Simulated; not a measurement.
Calculated with an electronic-structure code (gas phase, PBE0-D4/def2-TZVP geometries, no zero-point term in ΔE). CBS: MP2 limit from def2 TZ/QZ plus the TZ coupled-cluster correction, frozen cores. This one scheme is used for every species. Functionals use def2-TZVPP. def2 core potentials past Kr. For Sb outer-core shells are correlated without core-valence functions, which leaves a few kJ/mol of doubt a bond. One conformer a species, not always the lowest.

Consider the formal exchange of groups at the Sb–N bond: `C[O][SbH][NH2]` + propane → `C[O][SbH][CH](C)C` + NH₃.

```csv
level,ΔE (eV)
PBE-D4,0.26
r2SCAN-D4,0.30
PBE0-D4,0.25
ωB97X-V,0.32
PBE,0.34
PBE0,0.33
MP2/def2-TZVPP,0.18
CCSD/CBS(def2),0.25
```

**Question.** What does CCSD(T)/CBS give? (Estimate.)

**Answer.** The calculation gave: +0.22 eV. The listed levels differ from it by 0.04, 0.08, 0.03, 0.10, 0.12, 0.11, -0.04, 0.03 eV.

Largest T1 diagnostic among the species: 0.014.

The D4 term adds −0.13 eV with B3LYP and −0.07 eV with PBE0; it sums over pairs of atoms, weighted by their polarisabilities, and B3LYP, whose exchange is more repulsive, gets the larger term. In def2-TZVPP, CCSD(T) changes the Hartree–Fock value by −0.27 eV (the triples alone add −0.03 eV) and MP2 changes it by −0.31 eV.

B3LYP here is the variant with VWN-RPA as its local correlation; programs differ in this.

CCSD(T)/CBS has its own doubt, a few kJ/mol and more with outer-core shells, so smaller differences from it don't rank the levels.

Wall times of runs on species here (4 to 17 atoms): PBE-D4/def2-TZVPP single point (4 runs), 1.1 to 7.5 s each on 2 to 4 threads, plus one NVIDIA H100 GPU for one of the runs; PBE0-D4/def2-TZVP vibrational analysis (2 runs), 7.5 s to 1.7 min each on 2 threads. They ran on AMD EPYC 7R13 or Arm Neoverse V1 (where recorded). Some hosts and some GPUs were shared, so the times are rough. The program was a development build.
